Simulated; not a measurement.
Reactions of `CO[Si](C)(N)Cl`.

Calculated with an electronic-structure code (gas phase, PBE0-D4/def2-TZVP geometries, no zero-point term in ΔE). CCSD(T)/CBS adds triple-zeta CCSD(T) − MP2 to the extrapolated MP2 energy (def2 sets, frozen cores). This one scheme is used for every species. DFT in def2-TZVPP. Triplets are unrestricted, without spin–orbit coupling. Elements past krypton have def2 core potentials. For In outer-core shells are correlated without core-valence functions, which leaves a few kJ/mol of doubt a bond. One conformer a species, not always the lowest.

| reaction | CCSD(T)/CBS(def2) (eV) |
| --- | --- |
| `CO[Si](C)(N)Cl` + `[OH][In]([OH])[OH]` → `C[Si](N)(O)Cl` + `C[O][In]([OH])[OH]` | 0.10 |
| `CO[Si](C)(N)Cl` + HCl → `C[Si](N)(Cl)Cl` + CH₃OH | 0.11 |
| `CO[Si](C)(N)Cl` + `O[SiH]` → `C[SiH](N)Cl` + `CO[Si]O` | -0.53 |
| `CO[Si](C)(N)Cl` → `CN[SiH](Cl)OC` | 0.97 |
| `CO[Si](C)(N)Cl` + `OB(O)F` → `CO[Si](C)(O)Cl` + `NB(O)F` | -0.16 |
| `CO[Si](C)(N)Cl` → `[CH2]` (triplet) + `CO[SiH](N)Cl` | ? |
| `CO[Si](C)(N)Cl` + H₂ → `CO[SiH](C)N` + HCl | 1.07 |
| `CO[Si](C)(N)Cl` + `O=C[Si](F)(F)[SiH3]` → `CO[Si](N)([SiH3])Cl` + `C[Si](F)(F)C=O` | ? |
| `CO[Si](C)(N)Cl` + `N[SiH](O)O` → `CO[SiH](N)O` + `C[Si](N)(O)Cl` | ? |
| `CO[Si](C)(N)Cl` + H–F → `CO[Si](C)(N)F` + HCl | -0.45 |

(1) Fill in the missing values. (An estimate is asked.)

Largest T1 diagnostic: 0.017, for `[OH][In]([OH])[OH]`.

## Answers

(1) Computed: `CO[Si](C)(N)Cl` → `[CH2]` (triplet) + `CO[SiH](N)Cl`: +5.09 eV; `CO[Si](C)(N)Cl` + `O=C[Si](F)(F)[SiH3]` → `CO[Si](N)([SiH3])Cl` + `C[Si](F)(F)C=O`: -0.08 eV; `CO[Si](C)(N)Cl` + `N[SiH](O)O` → `CO[SiH](N)O` + `C[Si](N)(O)Cl`: +0.03 eV.

Wall times of runs on species here (2 to 14 atoms): PBE0-D4/def2-TZVPP single point (25 runs), 0.05 to 4.2 s each on 2 to 4 threads, plus one NVIDIA H100 GPU for 6 of the runs; PBE0-D4/def2-TZVP vibrational analysis (16 runs), 0.15 s to 4.6 min each on 2 to 4 threads, plus one NVIDIA H100 GPU for one of the runs. They ran on various AMD EPYC and Arm Neoverse processors (where recorded). Some hosts and some GPUs were shared, and the program was a development build.
